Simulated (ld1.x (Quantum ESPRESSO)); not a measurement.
## Bk: RRKJ pseudisation with PBE, fully relativistic reference atom.

ld1.x (Quantum ESPRESSO) 7.5 was run on this input:

```
&input
   title='Bk', zed=97., rel=2, dft='PBE', iswitch=3,
   config='[Rn] 5f9 6d0.5 7s1.5 7p0', rel_dist='average',
   nld=7, rlderiv=3.20, eminld=-6.0, emaxld=5.0, deld=0.02
 /
 &inputp
   pseudotype=2, tm=.false., rho0=0.005, lloc=-1, rcloc=1.10,
   nlcc=.false.,
   file_pseudopw='Bk.UPF', file_wfcaegen='ae.wfc', file_wfcncgen='nc.wfc', file_beta='beta', file_chi='chi'
 /
4
6S  1  0   2.00   0.00  1.70  1.70  0.0
6P  2  1   6.00   0.00  2.15  2.15  0.0
6D  3  2   0.50   0.00  2.95  2.95  0.0
5F  4  3   9.00   0.00  0.90  0.90  0.0
 &test
   configts(1)='5f9 6s2 6p6 6d0.5 7s1.5 7p0'
 /
```

Command:

```bash
ld1.x < Bk.in > Bk.out
```

Output (shortened: banner, matrices, multipoles, cross overlaps and the repeated all-electron block are left out):

```
[... start of the log left out ...]
     Wfc 6P LC norm =  0.99980096 SC norm =  0.00019871 missing  0.00000033

     Wfc 6D LC norm =  0.99995117 SC norm =  0.00004864 missing  0.00000019

     Wfc 6D LC norm =  0.99996277 SC norm =  0.00003331 missing  0.00000392

     Wfc 5F LC norm =  0.99957268 SC norm =  0.00042732 missing  0.00000000

     Wfc 5F LC norm =  0.99959884 SC norm =  0.00040079 missing  0.00000037

      Wfc   6S  rcut= 1.691  Estimated cut-off energy=       18.16 Ry
      Using 4 Bessel functions for this wfc, rho(0) = 0.005
      This function has    0 nodes for 0 < r <    1.691

      Wfc   6P  rcut= 2.171  Estimated cut-off energy=       38.97 Ry
      This function has    0 nodes for 0 < r <    2.171

      Wfc   6P  rcut= 2.171  Estimated cut-off energy=       38.26 Ry
      This function has    0 nodes for 0 < r <    2.171

      Wfc   6D  rcut= 2.931  Estimated cut-off energy=       26.93 Ry
      This function has    0 nodes for 0 < r <    2.931

      Wfc   6D  rcut= 2.931  Estimated cut-off energy=       26.83 Ry
      This function has    0 nodes for 0 < r <    2.931

      Wfc   5F  rcut= 0.905  Estimated cut-off energy=      355.61 Ry
      This function has    0 nodes for 0 < r <    0.905
           3        1296        1295   99.513072903263819

 %%%%%%%%%%%%%%%%%%%%%%%%%%%%%%%%%%%%%%%%%%%%%%%%%%%%%%%%%%%%%%%%%%%%%%%%%%%%%%
     Error in routine compute_chi (1):
     n is too large
 %%%%%%%%%%%%%%%%%%%%%%%%%%%%%%%%%%%%%%%%%%%%%%%%%%%%%%%%%%%%%%%%%%%%%%%%%%%%%%

     stopping ...
```

The run stopped because near the origin the numerical χ = (ε − T − V_loc)φ did not join its small-r series within 0.05 bohr.

The run took about 0.28 s on one core of a shared server CPU.
